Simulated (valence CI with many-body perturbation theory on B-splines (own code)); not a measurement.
# Es XXXV: key properties

Computed by configuration interaction combined with many-body perturbation theory (CI+MBPT): five valence electrons over a frozen Dirac-Fock core [Kr] 4d10 4f14, radial functions for each j: 11 s, 11 p, 10 d, 8 f, 5 g, 2 h, with the one-electron correlation potential Σ1 (screened to all orders), the two-electron term Σ2, the three-electron term Σ3, Breit, model QED; selected single and double excitations, second order for the rest, scaled by the run's own slope (own B-spline code, finite nucleus).

No measured spectrum was set against this ion. As an estimate, large intervals hold to a few tenths of a per cent, small ones and those within an open d or f shell to about a per cent. Among the levels kept, up to 260 cm⁻¹ of a level comes from second order outside the variational space, and about a tenth of that is noise between levels of different J, which matters for small intervals. The list stops below the first excitations out of the core.

Levels are named by their leading jj configuration (3d3/2^4 stands for four electrons in 3d with j = 3/2), which in mixed levels can hold well under half, so a name can repeat and another be missing.

Rates and lifetimes use the calculated energies. Strong lines usually hold to 10 to 20 %, long lifetimes can be off by a factor of two.

Question: What is the ground level?

Answer: (5s^2 5p1/2^2 5p3/2) J=3/2, composition 48 % 5s2.5p3 2P° + 27 % 5s2.5p3 2D° + 24 % 5s2.5p3 4S°, g = 1.349.

Question: Name the longest-lived excited levels whose lifetime is computed, and their main decay.

Answer: (5s^2 5p1/2 5p3/2^2) J=5/2 at 915990 cm⁻¹ lives 226 ns, mostly by E2 to (5s^2 5p1/2^2 5p3/2) J=3/2; (5s^2 5p1/2 5p3/2^2) J=1/2 at 955190 cm⁻¹ lives 111 ns, mostly by M1 to (5s^2 5p1/2^2 5p3/2) J=3/2; (5s^2 5p1/2 5p3/2^2) J=3/2 at 885950 cm⁻¹ lives 78.8 ns, mostly by M1 to (5s^2 5p1/2^2 5p3/2) J=3/2.

Question: What is the ionisation energy?

Answer: 1169.8 eV; NIST lists 1180 ± 60 eV (theoretical).

Question: How well does LS coupling describe the low levels?

Answer: Among the lowest 10 levels the leading LS term, summed over configurations, holds 61 % on average. For single configurations the figures are 60 % in LS and 98 % in jj coupling. Terms mix most in the J = 5/2 level at 1221300 cm⁻¹, where the leading one holds 34 %.

Question: Among levels below 1875900 cm⁻¹, which E1 lines absorb most strongly from the ground level?

Answer: to (5s 5p1/2^2 5p3/2^2) J=3/2 at 6.093 nm, f = 0.518; to (5s^2 5p1/2^2 5d5/2) J=5/2 at 8.188 nm, f = 0.512; to (5s 5p1/2^2 5p3/2^2) J=5/2 at 6.450 nm, f = 0.213.

Question: Where does the other parity begin?

Answer: At (5s^2 5p1/2^2 5d3/2) J=3/2, 1020500 cm⁻¹.

Run time: a run of the calculation behind this needed 2.4 min of wall time on one thread of Arm Neoverse V1. The host was shared with other jobs.
